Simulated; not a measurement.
Question: These are the eigenvalues of the occupied orbitals of an atom or ion with whole-number occupations (hartree). All-electron calculation, scalar-relativistic Kohn-Sham, r2SCAN, spin-polarised, spherical densities, finite nucleus; meta-GGA in the generalised Kohn-Sham scheme; Fermi nuclear charge, rms radius of each element as measured or else 0.836 A^(1/3) + 0.57 fm. Program: a radial shooting solver on a logarithmic mesh with Libxc functionals.

orbital  eigenvalue
1s up     -7069.262
1s down   -7069.261
2s up     -1441.392
2s down   -1441.392
2p up     -1083.148
2p down   -1083.147
3s up     -387.6201
3s down   -387.5909
3p up     -291.8569
3p down   -291.8232
3d up     -233.5310
3d down   -233.5044
4s up     -111.5928
4s down   -111.5783
4p up     -80.54649
4p down   -80.53937
4d up     -58.26318
4d down   -58.25276
4f up     -37.61970
4f down   -37.59496
5s up     -29.55371
5s down   -29.48378
5p up     -19.27702
5p down   -19.18541
5d up     -11.11001
5d down   -11.01207
6s up      -5.73292
6s down    -5.67147
5f up      -3.57343
5f down    -3.48196
6p up      -2.83531
6p down    -2.80463
6d up      -0.65908
6d down    -0.64125
7s up      -0.57219
7s down    -0.52982
7p up      -0.14187

Which element is it, and in what charge state? The configuration may be excited. Open shells, if any, are filled with parallel spins first.

Answer: Z = 112, copernicium, charge 0: Cn in [Rn] 5f12 6d10 7s2 7p2. The list shows which subshells hold electrons but not how many an open one holds; the 1s level, -7069.3 hartree, gives Z - s = 118.9 by -(Z - s)^2/2, which with screening and relativity narrows Z to a few neighbours, and the depths of the outer levels then fix element, charge and occupations together.

Timing: the calculation behind this needed 0.32 s (wall time) on one thread (processor not recorded).
